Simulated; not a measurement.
A further run on InH2(iPr) (C3H9In).

```yaml
crystal:
  periodic: [false, false, false]
  atoms:
    - {symbol: In, position_ang: [1.369636, 1.485504, -0.040980]}
    - {symbol: H, position_ang: [3.108132, 1.560720, 0.014459]}
    - {symbol: H, position_ang: [0.458765, 2.973195, -0.081904]}
    - {symbol: C, position_ang: [0.249392, -0.403809, -0.043592]}
    - {symbol: C, position_ang: [-0.701721, -0.467114, -1.233026]}
    - {symbol: C, position_ang: [-0.490890, -0.575583, 1.278866]}
    - {symbol: H, position_ang: [0.997387, -1.208553, -0.139015]}
    - {symbol: H, position_ang: [-0.176605, -0.416886, -2.201106]}
    - {symbol: H, position_ang: [-1.438698, 0.353883, -1.216465]}
    - {symbol: H, position_ang: [-1.279028, -1.411337, -1.231087]}
    - {symbol: H, position_ang: [-1.066375, -1.520819, 1.291635]}
    - {symbol: H, position_ang: [0.187913, -0.605008, 2.147185]}
    - {symbol: H, position_ang: [-1.217918, 0.235817, 1.455031]}
basis:
  gaussian: {orbitals: def2-SVP, final_grid: {core_spheres: 8, valence_spheres: 7, degree: 23}, point_charges: [{charge: -1.00, position_ang: [6.959, -0.179, -0.875]}]}
hamiltonian: {xc: {name: wB97X}}
scf: {omitted_lower_state_checks: [starts]}
output: {forces: true}
```

```sh
$ dft run in.yaml --threads 4 --pin off --events-out ev --progress --plain --max-ram 3916MiB
```

Shortened log:

```
Functional definition: wB97X
1246 factors; integrals over basis functions are off by at most 1.5e-3 eV
355 factors; integrals over basis functions are off by at most 7.8e-6 eV
mean field evaluation 1: about -8424.4035 eV, gradient 3.9e1 eV
mean field evaluation 2: about -8425.8496 eV, gradient 3.2e1 eV
mean field evaluation 4: about -8428.4231 eV, gradient 1.4e0 eV
mean field evaluation 8: about -8428.5408 eV, gradient 5.4e-2 eV
mean field evaluation 16: about -8428.5409 eV, gradient 8.0e-5 eV
mean field -8428.54085089 eV, -309.7431632001 hartree, gradient 8.0e-5 eV, S^2 0.000000; 0 other end points of the search recorded, 0 dependent functions left out
reference -8428.54079813 eV, -309.7431612611 hartree; 24, 24 occupied and 89, 89 virtual orbitals, 1246 factors
Total energy: -8428.54079813 eV, -309.7431612611 hartree
Atom 0 at     1.369636     1.485504    -0.040980 Å, force     0.499145    -0.085078    -0.023419 eV/Å
Atom 1 at     3.108132     1.560720     0.014459 Å, force    -0.268321     0.004182     0.023606 eV/Å
Atom 2 at     0.458765     2.973195    -0.081904 Å, force    -0.136425     0.011219    -0.001415 eV/Å
Atom 3 at     0.249392    -0.403809    -0.043592 Å, force     0.205327     0.237704    -0.009696 eV/Å
Atom 4 at    -0.701721    -0.467114    -1.233026 Å, force    -0.127444    -0.107629    -0.044254 eV/Å
Atom 5 at    -0.490890    -0.575583     1.278866 Å, force    -0.124995    -0.104431     0.046515 eV/Å
Atom 6 at     0.997387    -1.208553    -0.139015 Å, force    -0.004654     0.014919     0.000309 eV/Å
Atom 7 at    -0.176605    -0.416886    -2.201106 Å, force     0.027831     0.008543     0.012699 eV/Å
Atom 8 at    -1.438698     0.353883    -1.216465 Å, force    -0.023219     0.039351     0.008416 eV/Å
Atom 9 at    -1.279028    -1.411337    -1.231087 Å, force    -0.024398    -0.025767    -0.021324 eV/Å
Atom 10 at    -1.066375    -1.520819     1.291635 Å, force    -0.018935    -0.026561     0.024235 eV/Å
Atom 11 at     0.187913    -0.605008     2.147185 Å, force     0.027787     0.005830    -0.012169 eV/Å
Atom 12 at    -1.217918     0.235817     1.455031 Å, force    -0.023989     0.037436     0.003336 eV/Å
Dipole moment:     0.207806    -0.150929    -0.024667 e Å
Checks for a lower state left out: starts
```

Run time 1.8 s (4 threads of Arm Neoverse V2 on a shared host).

In the def2 sets In takes a core potential; there is no spin–orbit coupling.
